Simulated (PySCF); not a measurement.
Compound: (Me)2Zr(OSiH2)2O, C2H10O3Si2Zr (singlet state).
Geometry (PBE0-D3(BJ)/def2-SVP, Å), atoms numbered from 1 in this order:
```
atom  x, y, z in Å
Zr1   -0.3398    0.6815   -0.0197
C2    -0.6623    1.8251   -1.9007
C3    -1.1392    1.8461    1.7008
O4     1.5353    0.2092    0.2248
Si5    2.3350   -1.2526    0.2818
O6     1.1998   -2.4580    0.1373
Si7   -0.4416   -2.6318   -0.0531
O8    -1.1091   -1.1066   -0.1220
H9    -1.7356    1.8595   -2.1663
H10   -0.3249    2.8715   -1.7723
H11   -0.1235    1.4133   -2.7722
H12   -0.5545    2.7739    1.8480
H13   -1.1298    1.2986    2.6594
H14   -2.1854    2.1497    1.5054
H15    3.2868   -1.3460   -0.8568
H16    3.0290   -1.3959    1.5887
H17   -0.9889   -3.3653    1.1188
H18   -0.7077   -3.3553   -1.3241
```

The closed-shell ground state was solved at several levels (PySCF, density fitting, gas phase). Atoms past krypton carry effective core potentials; spin–orbit coupling is left out.

```csv
level,basis functions,total energy (Eh),HOMO (eV),LUMO (eV),gap (eV),dipole (D)
PBE0/pcSseg-1 (def2-TZVP on Zr),223,-933.6025,-7.49,-0.92,6.57,0.32
KT2/pcSseg-1 (def2-TZVP on Zr),223,-944.0572,-6.23,-2.03,4.20,0.15
```

Task: Estimate the row for wB97X-D/def2-SVPD, a basis of 271 functions; the other rows only guide the guess.

Result: Total energy -933.7484 Eh, HOMO -9.38 eV, LUMO 0.86 eV, gap 10.24 eV, dipole 0.36 D.

Task: Over all these levels, which gives the widest orbital gap and which the narrowest?

Result: wB97X-D/def2-SVPD (range-separated hybrid) has the widest, 10.24 eV, and KT2/pcSseg-1 (def2-TZVP on Zr) (GGA) the narrowest, 4.20 eV. Functional and basis both differ between the two, so the spread mixes both effects.

Task: How far do the dipole and the HOMO energy spread over the levels?

Result: The dipole runs from 0.15 to 0.36 D (mean 0.27 D) and the HOMO from -9.38 to -6.23 eV.

wB97X-D is run here without its empirical dispersion term; that term would change no orbital, density or response property at a fixed geometry.

Wall time of the runs with 18 atoms in the input: PBE0/pcSseg-1 Zr:def2-TZVP NMR shielding, 3 min; KT2/pcSseg-1 Zr:def2-TZVP NMR shielding, 3.1 min; TDDFT wB97X-D/def2-SVPD, 4.8 min. They ran on one thread of Intel Xeon at 2.5 GHz. Each time covers all that its run computed. The hosts were shared with other jobs, which can slow a run.
